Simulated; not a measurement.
Po45+, 39 electrons, occupied as [Kr] 4d3. Method: non-relativistic Kohn-Sham, LB94 model potential, spin-polarised, spherical densities, point nucleus; open shells are filled with parallel spins first (spin-orbit coupling, left out, can overturn this in heavy ions); relativity is left out, which matters for an element this heavy; computed with a radial shooting solver on a logarithmic mesh with Libxc functionals. Some entries of the table are withheld. Estimate them.

orbital,occ.,eigenvalue (eV),<r> (bohr)
1s down,1,-85474.77,0.01800
1s up,1,-85474.56,0.01800
2s up,1,-16323.68,0.07554
2s down,1,-16321.74,0.07553
2p up,3,-15824.15,0.06376
2p down,3,-15823.16,0.06375
3s down,1,-5530.803,0.1871
3s up,1,-5530.324,0.1870
3p up,3,-5295.835,0.1776
3p down,3,-5295.547,0.1776
3d up,5,-4863.254,0.1543
3d down,5,-4861.106,0.1544
4s up,1,-2611.624,0.3706
4s down,1,-2604.467,0.3704
4p up,3,-2506.351,0.3663
4p down,3,-2499.392,0.3660
4d up,3,(1),0.3529
4d down,0,(2),0.3524
5s up,0,-1531.818,0.6216
5s down,0,-1528.410,0.6224
5p up,0,-1480.406,0.6229
5p down,0,-1477.128,0.6237

Answer. 
(1) 4d up eigenvalue (eV): -2319.339
(2) 4d down eigenvalue (eV): -2313.329

The calculation behind this took 0.11 s on one thread (processor not recorded).
